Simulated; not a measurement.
Reactions of CH₅NSSi, SMILES `N[SiH2]C=S`.

Isolated molecules relaxed with PBE0-D4/def2-TZVP; ΔE leaves out vibrations. CBS: MP2 limit from def2 TZ/QZ plus the TZ coupled-cluster correction, frozen cores. This one scheme is used for every species, atoms too. Functionals use def2-TZVPP. Open shells (•) are unrestricted, without spin–orbit coupling. Spin–orbit coupling would lower the free atoms: a little for C, S, Si. Elements past krypton have def2 core potentials. Bonds to In, Te are less sure, by a few kJ/mol each and by 10 to 20 or more in all where they break to atoms, as the def2 sets lack core-valence functions. One conformer a species, not always the lowest.

```json
{"reaction": "`N[SiH2]C=S` → `SC1N[SiH2]1`", "CCSD(T)/CBS(def2) (kJ/mol)": "109"}
{"reaction": "`N[SiH2]C=S` + `B[TeH]` → `B[Te][SiH2]N` + `C=S`", "CCSD(T)/CBS(def2) (kJ/mol)": "-55"}
{"reaction": "`N[SiH2]C=S` + `OBF` → `N[SiH2]OBF` + `C=S`", "CCSD(T)/CBS(def2) (kJ/mol)": "-102"}
{"reaction": "`N[SiH2]C=S` + `[SiH3]C#CS[SiH3]` → `N[SiH2]S[SiH3]` + `[SiH3]C#CC=S`", "CCSD(T)/CBS(def2) (kJ/mol)": "-99"}
{"reaction": "`N[SiH2]C=S` + `N[SiH](F)CO` → `N[SiH2]C[SiH](N)F` + `OC=S`", "CCSD(T)/CBS(def2) (kJ/mol)": "-104"}
{"reaction": "`N[SiH2]C=S` → C• + 5 H• + N• + S• + Si•", "CCSD(T)/CBS(def2) (kJ/mol)": "?"}
{"reaction": "`N[SiH2]C=S` + `C=CS` → `C=CS[SiH2]N` + `C=S`", "CCSD(T)/CBS(def2) (kJ/mol)": "-64"}
{"reaction": "`N[SiH2]C=S` + `[NH2][InH2]` → `S=C[NH][InH2]` + `N[SiH3]`", "CCSD(T)/CBS(def2) (kJ/mol)": "?"}
{"reaction": "`N[SiH2]C=S` + H₂S → `S=C[SiH2]S` + NH₃", "CCSD(T)/CBS(def2) (kJ/mol)": "?"}
{"reaction": "`N[SiH2]C=S` + H–F → `F[SiH2]C=S` + NH₃", "CCSD(T)/CBS(def2) (kJ/mol)": "-80"}
```

Problem. Fill in the missing values. (Best estimate.)

Solution. The program gave: `N[SiH2]C=S` → C• + 5 H• + N• + S• + Si•: +3062.6 kJ/mol; `N[SiH2]C=S` + `[NH2][InH2]` → `S=C[NH][InH2]` + `N[SiH3]`: -33.9 kJ/mol; `N[SiH2]C=S` + H₂S → `S=C[SiH2]S` + NH₃: -10.1 kJ/mol.

Largest T1 diagnostic: 0.018, for `S=C[NH][InH2]`.

Wall times of runs on species here (2 to 15 atoms): PBE0-D4/def2-TZVPP single point (23 runs), 0.15 to 4 s each on 2 to 4 threads, plus one NVIDIA H100 GPU for one of the runs; CCSD(T)/def2-TZVPP single point (23 runs), 0.25 s to 3 min each on 2 to 4 threads, plus one NVIDIA H100 GPU for one of the runs. They ran on various AMD EPYC, Arm Neoverse and Intel Xeon processors (where recorded). Some hosts and some GPUs were shared with other jobs. The program was a development build.
